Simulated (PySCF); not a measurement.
# Relativistic effects on the NMR shieldings of CdMe(OMe) (C[O][Cd][CH3], C2H6CdO)

Bonds: Cd1-C2 2.088 Å, Cd1-O6 1.975 Å, O6-C7 1.385 Å. C2 carries H3, H4, H5; C7 carries H8, H9, H10.

Calculated values (PySCF integrals, density fitting): GIAO shieldings, PBE0/pcSseg-1 (x2c-TZVPall-2c with s functions decontracted on Cd), isolated molecule, Gaussian nuclear model, PBE0-D3(BJ)/def2-SVP geometry.

Equivalent atoms are averaged.

Isotropic shieldings, scalar-relativistic X2C:
```csv
atoms,σ (ppm)
Cd1,3564
O6,285.3
C2,200.5
C7,124.2
H3/H4/H5,31.34
H8/H9/H10,27.08
```

Q: What does spin–orbit coupling add to each value?

A: 
```tsv
atoms	place against the nearest atom past Zn	spin change	σ, full (ppm)
Cd1	itself	+716	4280
O6	bonded	-6.7	278.6
C2	bonded	-2.8	197.8
C7	2 bonds away	+0.8	125.0
H3/H4/H5	2 bonds away	-0.07	31.27
H8/H9/H10	3 bonds away	-0.01	27.07
```

Spin change: spin–orbit X2C less spin-free X2C; at a heavy nucleus it also holds the spin-dependent field terms, which shield all compounds of the element alike (a few ppm at F already). Among H and C the largest spin change is at C2 (bonded): deshielded by 2.8 ppm, so its chemical shift rises against a spin-free estimate.

Q: How much does spin–orbit coupling lower the total energy, and what happens to the HOMO–LUMO gap?

A: With screened-nuclear spin–orbit coupling the energy falls by 17.2 eV, nearly all of it in the cores of the heavy atoms; the gap stays at 6.27 eV.

Cost: of two timed runs behind this (inputs of 10 atoms), the shorter took 23 s of wall time and the longer 56 s, on one thread of Intel Xeon 6975P-C. The hosts were shared with other jobs.
